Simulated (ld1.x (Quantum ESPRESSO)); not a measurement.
## Transferability test, TM potential for lawrencium

- Element: lawrencium
- Generator: ld1.x (Quantum ESPRESSO) 7.5
- Type: norm-conserving Troullier–Martins (Kleinman–Bylander form)
- Functional: LDA (PZ)
- Relativity: fully relativistic
- Frozen core: [Xe] 4f14 5d10 6s2
- Valence charge: 23
- Reference configuration: 5f14 6p6 6d0 7s2 7p1
- Partial waves: 7s (bound): rc 2.30 bohr; 6p (bound): rc 2.15 bohr; 5f (bound): rc 1.25 bohr; 6d (bound, empty): rc 2.55 bohr
- Local potential: the d channel
- Core correction: none

Open shells are filled in proportion to 2j + 1 (rel_dist='average').

Occupied shells without a wave of their own: 7p. They enter only through the test configuration that unscreens the potential.

Energies are relative to the spin-unpolarised reference configuration 5f14 6p6 6d0 7s2 7p1; without spin polarisation the order of configurations can differ from experiment. Not all tests gave a result: 2 of 7 tests not solved or not reliable. Left out of the table: 5f13 6p6 6d1 7s2 7p0 (solver errors, printed error -5062 eV); 5f14 6p5 6d0 7s2 7p1 (solver errors, printed error -4268 eV). The d channel is local and has no spin–orbit splitting in the pseudo-atom. The frozen-core shift is the all-electron ΔE with the core orbitals held at their reference shape minus the fully relaxed ΔE.

| valence configuration | charge | ΔE all-electron (eV) | error AE − PS (meV) | frozen-core shift (meV) |
| --- | --- | --- | --- | --- |
| 5f14 6p6 6d0 7s2 7p0 | +1 | 4.139 | -117 | -0.1 |
| 5f14 6p6 6d0 7s1 7p0 | +2 | 19.309 | -203 | +0.1 |
| 5f14 6p6 6d0 7s1 7p2 | 0 | 4.844 | +86 | 0.0 |
| 5f13 6p6 6d0 7s0 7p0 | +4 | 87.505 | -299 | +133 |

What are ΔE and the potential's error for 5f14 6p6 6d0 7s0 7p0?

ΔE = 41.492 eV all-electron; the error (AE − PS) is -265 meV.

These tests converged, but a pseudo level misses the all-electron one widely, so the file describes the atom poorly there or has found another state: 5f13 6p6 6d0 7s0 7p0: empty 7s by 6.9 eV. The 7p level has no wave, so the channel is fitted at the deeper level alone: the likely source of the large errors. A variational frozen-core shift is positive and of second order in the change. This column holds negative values, so the frozen-core run of ld1.x carries numerical noise or an error of first order here, and the column gives no more than the rough size of the effect.

Note: ghost state, extra bound levels that the all-electron valence spectrum of the same l lacks: s at -12.9 eV. A true bound ghost makes a file unfit for plane-wave use.

Cost: the calculation behind this took 8.6 s of wall time on one thread (processor not recorded).
